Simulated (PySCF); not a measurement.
**Electron correlation in Ra (radium, neutral)**

[Rn] 7s2, closed-shell 1S. All numbers are calculated (PySCF 2.14, the spin-free X2C one-electron Hamiltonian (Gaussian nucleus), in ANO-RCC-VTZP (9s8p5d3f2g, 97 functions)). Frozen: [Xe] 4f14 5d10; 10 electrons correlated.

```csv
level,correlation energy (mhartree)
CCSD,-195.09
(T),-7.45
CCSD(T),-202.54
```

Diagnostics: T1 = 0.018, D1 = 0.0574, largest double amplitude 0.077.

Cost of the coupled-cluster step: roughly 1.1 core-seconds, for 10 correlated electrons.

Iterations:

```
CC2 = 0
CCSD nocc = 5, nmo = 58
frozen orbitals [0, 1, 2, 3, 4, 5, 6, 7, 8, 9, 10, 11, 12, 13, 14, 15, 16, 17, 18, 19, 20, 21, 22, 23, 24, 25, 26, 27, 28, 29, 30, 31, 32, 33, 34, 35, 36, 37, 38]
max_cycle = 100
direct = 0
conv_tol = 1e-08
conv_tol_normt = 1e-06
diis_space = 8
diis_start_cycle = 0
Init t2, MP2 energy = -24973.697658609  E_corr(MP2) -0.180217102099338
Init E_corr(CCSD) = -0.180217102102873
cycle = 1  E_corr(CCSD) = -0.189704423070709  dE = -0.00948732097  norm(t1,t2) = 0.0528356
cycle = 2  E_corr(CCSD) = -0.193818465766364  dE = -0.0041140427  norm(t1,t2) = 0.0168442
cycle = 3  E_corr(CCSD) = -0.195100419459493  dE = -0.00128195369  norm(t1,t2) = 0.00730557
cycle = 4  E_corr(CCSD) = -0.195145879127379  dE = -4.54596679e-05  norm(t1,t2) = 0.0015176
cycle = 5  E_corr(CCSD) = -0.195063238248287  dE = 8.26408791e-05  norm(t1,t2) = 0.000696225
cycle = 6  E_corr(CCSD) = -0.195087624570508  dE = -2.43863222e-05  norm(t1,t2) = 0.000175074
cycle = 7  E_corr(CCSD) = -0.195088249041696  dE = -6.24471188e-07  norm(t1,t2) = 2.84661e-05
cycle = 8  E_corr(CCSD) = -0.195087375064358  dE = 8.73977338e-07  norm(t1,t2) = 7.21711e-06
cycle = 9  E_corr(CCSD) = -0.195087354476087  dE = 2.05882716e-08  norm(t1,t2) = 1.48079e-06
cycle = 10  E_corr(CCSD) = -0.195087353725502  dE = 7.50585039e-10  norm(t1,t2) = 2.55684e-07
CCSD converged
E(CCSD) = -24973.7125288606  E_corr = -0.1950873537255015
CCSD(T) correction = -0.00744813464301729
```
